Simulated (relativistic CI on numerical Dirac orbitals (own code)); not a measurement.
**Calculated levels, Pa⁷⁺**

Method of calculation: Dirac-Coulomb-Breit CI, orbitals from a KLI potential per configuration, QED by a radiative potential, unscaled Slater integrals (own radial code, finite nucleus).

Configuration list (outside the closed core [Xe] 4f14): 5d¹⁰6s²6p⁴, 5d¹⁰6s6p⁵, 5d¹⁰6s²6p³5f, 5d¹⁰6s²6p³6d, 5d¹⁰6p⁶, 5d¹⁰6s²6p³6f, 5d¹⁰6s6p⁴6d, 5d¹⁰6s²6p²5f6d, 5d¹⁰6s²6p³7s, 5d¹⁰6s²6p²5f7s, 5d¹⁰6s6p⁴5f, 5d¹⁰6s6p³5f², 5d¹⁰6s²6p³6g, 5d¹⁰6s²6p³7p, 5d¹⁰6s6p⁴6f, 5d¹⁰6p⁵5f, 5d⁹6s²6p⁴5f, 5d¹⁰6s²6p²5f5g, 5d¹⁰6s²6p³7d, 5d¹⁰6s6p⁴6g, 5d¹⁰6p⁵6d, 5d¹⁰6s²6p³8s, 5d¹⁰6s²6p³5g, 5d¹⁰6s6p⁴7s, 5d¹⁰6s²6p²6d6f, 5d¹⁰6s²6p²5f², 5d¹⁰6s²6p5f³, 5d¹⁰6s²6p5f²6d, 5d¹⁰6s²6p5f²6f, 5d¹⁰6s6p²5f²6d, 5d¹⁰6s²6p5f²7s, 5d¹⁰6s²6p²6d², 5d¹⁰6s²6p5f6d², 5d¹⁰6s²6p6d³, 5d¹⁰6s²6p6d²6f, 5d¹⁰6s6p²6d³, 5d¹⁰6s²6p6d²7s, 5d¹⁰6s²6p²7s², 5d¹⁰6s²6p5f7s², 5d¹⁰6s²6p6d7s², 5d¹⁰6s²6p6f7s², 5d¹⁰6s6p²6d7s². Double excitations out of closed p, d and f shells are left out; levels of such configurations are missing from the list, as are those of other unlisted configurations, and high levels can miss mixing partners. These lack a partner that the ground configuration has and come out too high: 5d⁹6s²6p⁴5f, 5d¹⁰6s6p⁴5f, 5d¹⁰6s²6p³6g, 5d¹⁰6s²6p³7p, 5d¹⁰6s6p⁴6f.

The lowest level is 5d¹⁰6s²6p⁴ ³P2, with 70 % of that term; Hund's rules for 5d¹⁰6s²6p⁴ give ³P with J = 2, in agreement.

| No. | Configuration | Term | J | E (cm⁻¹) | % | Next component (%) | Landé g | Lifetime (s) |
| --- | --- | --- | --- | --- | --- | --- | --- | --- |
| 1 | 5d¹⁰6s²6p⁴ | ³P | 2 | 0.0 | 70 | 26 ¹D | 1.362 |  |
| 2 | 5d¹⁰6s²6p⁴ | ¹S | 0 | 17825.1 | 55 | 42 ³P |  | 8.62e-01 |
| 3 | 5d¹⁰6s²6p⁴ | ³P | 1 | 80941.4 | 94 | 3 5d¹⁰6s²6p³5f ³P | 1.495 | 9.59e-05 |
| 4 | 5d¹⁰6s²6p⁴ | ¹D | 2 | 87531.2 | 60 | 24 ³P | 1.123 | 1.87e-04 |
| 5 | 5d¹⁰6s²6p³5f | ³G | 3 | 105190.8 | 34 | 30 ³F | 0.982 | 3.32e-02 |
| 6 | 5d¹⁰6s²6p³5f | ⁵F | 4 | 110325.3 | 29 | 29 ³G | 1.163 | 7.89e-03 |
| 7 | 5d¹⁰6s²6p³5f | ⁵F | 2 | 114161.0 | 34 | 25 ³F | 0.967 | 3.75e-04 |
| 8 | 5d¹⁰6s²6p³5f | ³D | 1 | 115466.3 | 44 | 40 ⁵F | 0.389 | 1.12e-03 |
| 9 | 5d¹⁰6s²6p³5f | ³G | 5 | 117973.4 | 42 | 37 ⁵F | 1.236 | 1.55e-01 |
| 10 | 5d¹⁰6s²6p³5f | ³D | 3 | 117989.7 | 35 | 30 ³F | 1.186 | 4.66e-04 |
| 11 | 5d¹⁰6s²6p³5f | ³F | 4 | 125854.2 | 37 | 27 ¹G | 1.077 | 2.53e-04 |
| 12 | 5d¹⁰6s²6p³5f | ³F | 2 | 132821.2 | 39 | 22 ¹D | 0.969 | 3.71e-04 |
| 13 | 5d¹⁰6s²6p⁴ | ³P | 0 | 177142.4 | 42 | 37 ¹S |  | 3.14e-05 |
| 14 | 5d¹⁰6s²6p³5f | ³G | 3 | 180967.2 | 47 | 30 ⁵F | 0.978 | 1.26e-04 |
| 15 | 5d¹⁰6s²6p³5f | ³F | 2 | 181920.7 | 53 | 32 ⁵F | 0.823 | 8.65e-05 |
| 16 | 5d¹⁰6s²6p³5f | ⁵F | 4 | 185442.5 | 41 | 39 ³G | 1.141 | 1.30e-04 |
| 17 | 5d¹⁰6s²6p³5f | ⁵F | 1 | 185961.5 | 42 | 34 ¹P | 0.519 | 8.45e-05 |
| 18 | 5d¹⁰6s²6p³5f | ³F | 4 | 189209.7 | 72 | 16 ³H | 1.179 | 1.78e-04 |
| 19 | 5d¹⁰6s²6p³5f | ⁵F | 5 | 190147.3 | 46 | 33 ³H | 1.209 | 1.31e-04 |
| 20 | 5d¹⁰6s²6p³5f | ³D | 3 | 192256.1 | 44 | 17 ⁵F | 1.181 | 5.23e-05 |
| 21 | 5d¹⁰6s²6p³5f | ³H | 5 | 195553.3 | 34 | 33 ¹H | 1.074 | 4.38e-04 |
| 22 | 5d¹⁰6s²6p³5f | ³F | 2 | 197784.0 | 27 | 23 ³P | 1.050 | 2.83e-05 |
| 23 | 5d¹⁰6s²6p³5f | ³F | 4 | 198544.2 | 42 | 27 ³G | 1.103 | 3.00e-05 |
| 24 | 5d¹⁰6s²6p³5f | ³G | 5 | 199112.2 | 60 | 28 ¹H | 1.132 | 4.96e-04 |
| 25 | 5d¹⁰6s²6p³5f | ³D | 2 | 201517.5 | 45 | 30 ³F | 1.030 | 6.59e-05 |
| 26 | 5d¹⁰6s²6p³5f | ³H | 6 | 201860.8 | 95 | 3 5d¹⁰6s²6p²5f² ³H | 1.166 | 4.86e-04 |
| 27 | 5d¹⁰6s²6p³5f | ³D | 1 | 202489.6 | 70 | 24 ¹P | 0.641 | 4.50e-05 |
| 28 | 5d¹⁰6s²6p³5f | ³F | 3 | 205032.5 | 59 | 13 ³G | 1.058 | 8.47e-05 |
| 29 | 5d¹⁰6s²6p³5f | ³F | 3 | 206307.5 | 51 | 19 ¹F | 1.031 | 4.80e-05 |
| 30 | 5d¹⁰6s²6p³5f | ³P | 1 | 207322.7 | 74 | 16 ¹P | 1.386 | 3.27e-05 |
| 31 | 5d¹⁰6s²6p³5f | ¹D | 2 | 208336.4 | 42 | 25 ³P | 1.131 | 1.13e-04 |
| 32 | 5d¹⁰6s²6p³6d | ³F° | 2 | 208830.3 | 27 | 26 ³D° | 1.110 | 8.66e-10 |
| 33 | 5d¹⁰6s²6p³5f | ¹G | 4 | 210231.8 | 53 | 14 ³F | 1.016 | 1.35e-04 |
| 34 | 5d¹⁰6s²6p³5f | ³P | 0 | 210713.6 | 74 | 13 5d¹⁰6s²6p⁴ ³P |  | 1.81e-05 |
| 35 | 5d¹⁰6s²6p³6d | ⁵D° | 1 | 211789.4 | 31 | 25 ³P° | 1.209 | 7.05e-10 |
| 36 | 5d¹⁰6s²6p³6d | ³F° | 3 | 213686.4 | 27 | 26 ⁵D° | 1.198 | 9.65e-10 |
| 37 | 5d¹⁰6s²6p³6d | ³P° | 0 | 214664.4 | 48 | 39 ⁵D° |  | 1.57e-09 |
| 38 | 5d¹⁰6s²6p³5f | ³D | 3 | 216148.4 | 40 | 35 ³F | 1.174 | 1.12e-04 |
| 39 | 5d¹⁰6s²6p³5f | ¹F | 3 | 217281.3 | 49 | 37 ³G | 0.923 | 6.62e-05 |
| 40 | 5d¹⁰6s6p⁵ | ³P° | 2 | 218186.7 | 29 | 26 5d¹⁰6s²6p³6d ³P° | 1.310 | 5.49e-10 |
| 41 | 5d¹⁰6s²6p³5f | ³F | 4 | 220030.1 | 33 | 29 ³G | 1.107 | 1.46e-04 |
| 42 | 5d¹⁰6s²6p³5f | ³F | 2 | 220434.0 | 47 | 28 ¹D | 0.847 | 2.54e-05 |
| 43 | 5d¹⁰6s²6p³6d | ³F° | 4 | 222238.9 | 42 | 35 ⁵D° | 1.295 | 1.22e-09 |
| 44 | 5d¹⁰6s²6p²5f² | ⁵I | 4 | 224452.8 | 35 | 28 ³H | 0.810 | 2.14e-04 |
| 45 | 5d¹⁰6s²6p²5f² | ⁵G | 2 | 229405.2 | 33 | 33 ³F | 0.679 | 7.23e-05 |
| 46 | 5d¹⁰6s²6p²5f² | ⁵I | 5 | 230643.8 | 26 | 23 ³H | 1.027 | 2.94e-04 |
| 47 | 5d¹⁰6s²6p²5f² | ⁵G | 3 | 235298.4 | 26 | 23 ³F | 1.084 | 1.72e-05 |
| 48 | 5d¹⁰6s²6p²5f² | ³F | 4 | 235981.6 | 24 | 14 ³H | 1.132 | 1.78e-05 |
| 49 | 5d¹⁰6s²6p²5f² | ³H | 6 | 237966.3 | 27 | 23 ⁵G | 1.170 | 1.90e-04 |
| 50 | 5d¹⁰6s²6p³6d | ³D° | 3 | 242716.3 | 28 | 20 ¹F° | 1.128 | 4.13e-11 |
| 51 | 5d¹⁰6s²6p³6d | ³P° | 1 | 243357.0 | 27 | 23 ³D° | 1.159 | 1.23e-10 |
| 52 | 5d¹⁰6s²6p²5f² | ³H | 4 | 244874.7 | 20 | 20 ³F | 1.108 | 7.65e-05 |
| 53 | 5d¹⁰6s²6p²5f² | ³P | 2 | 245630.9 | 22 | 17 ³F | 1.229 | 3.18e-06 |
| 54 | 5d¹⁰6s²6p²5f² | ³P | 0 | 245690.0 | 48 | 42 ⁵D |  | 9.56e-06 |
| 55 | 5d¹⁰6s6p⁵ | ³P° | 2 | 248046.9 | 49 | 19 5d¹⁰6s²6p³6d ⁵D° | 1.409 | 8.10e-11 |
| 56 | 5d¹⁰6s²6p²5f² | ⁵D | 1 | 248503.2 | 36 | 30 ³P | 1.549 | 3.22e-06 |
| 57 | 5d¹⁰6s²6p²5f² | ³K | 6 | 251513.6 | 33 | 24 ¹I | 0.999 | 1.77e-04 |
| 58 | 5d¹⁰6s²6p²5f² | ³D | 2 | 254947.3 | 20 | 19 ³P | 1.256 | 3.11e-06 |
| 59 | 5d¹⁰6s²6p³6d | ³D° | 1 | 261821.7 | 29 | 27 5d¹⁰6s6p⁵ ³P° | 1.056 | 6.98e-11 |
| 60 | 5d¹⁰6s²6p³5f | ³D | 1 | 277211.8 | 58 | 15 ⁵F | 0.572 | 4.55e-06 |
| 61 | 5d¹⁰6s²6p²5f² | ³P | 0 | 277624.2 | 66 | 26 ¹S |  | 1.66e-06 |
| 62 | 5d¹⁰6s²6p³5f | ³D | 2 | 282800.0 | 38 | 13 ³F | 1.089 | 2.26e-06 |
| 63 | 5d¹⁰6s²6p³5f | ³G | 5 | 283795.2 | 51 | 15 ⁵F | 1.178 | 9.49e-06 |
| 64 | 5d¹⁰6s²6p³5f | ¹G | 4 | 285220.2 | 24 | 16 ³G | 0.976 | 1.27e-05 |
| 65 | 5d¹⁰6s²6p³6d | ³F° | 2 | 285446.6 | 41 | 25 ³D° | 1.030 | 6.94e-10 |
| 66 | 5d¹⁰6s²6p³6d | ⁵D° | 0 | 285990.0 | 38 | 29 ¹S° |  | 8.67e-10 |
| 67 | 5d¹⁰6s²6p³6d | ³D° | 1 | 286572.6 | 51 | 26 ⁵D° | 0.910 | 2.76e-10 |
| 68 | 5d¹⁰6s²6p²5f² | ⁵I | 4 | 288871.8 | 25 | 13 ³H | 0.891 | 1.98e-05 |
| 69 | 5d¹⁰6s²6p²5f² | ⁵I | 5 | 289243.3 | 43 | 36 ³I | 0.919 | 8.72e-05 |
| 70 | 5d¹⁰6s²6p³5f | ³D | 3 | 289418.4 | 39 | 23 ³F | 1.192 | 3.95e-06 |

Energies count from the lowest computed level; ° marks odd parity; lifetimes are radiative, by E1, M1, E2 decay to levels of this space only.

The mean weight of the leading LS term, summed over parents, in these 70 levels is 43 %, and that of the leading jj configuration (from the same eigenvectors) 77 %, so jj coupling describes them better and the LS labels are nominal.

At this charge configurations can still be misplaced by up to about 7 % of their energy. Levels and lines within the n = 5 or 6 shells can be off by up to 10 % or somewhat more, and those that change n by about 2 %, since core polarisation is missing. Levels that differ in their count of f electrons can be misplaced by several ten thousand cm⁻¹, since the correlation energy of f electrons is missing or only estimated; rates across such gaps can be off by orders of magnitude.

LS names give the leading component of a level, which can be under half, so a name can repeat, a term be missing and a line seem to break the LS rules.

Cost: the run behind this took 19 s of wall time on one thread of Arm Neoverse V2. The host was shared, so the time is rough.
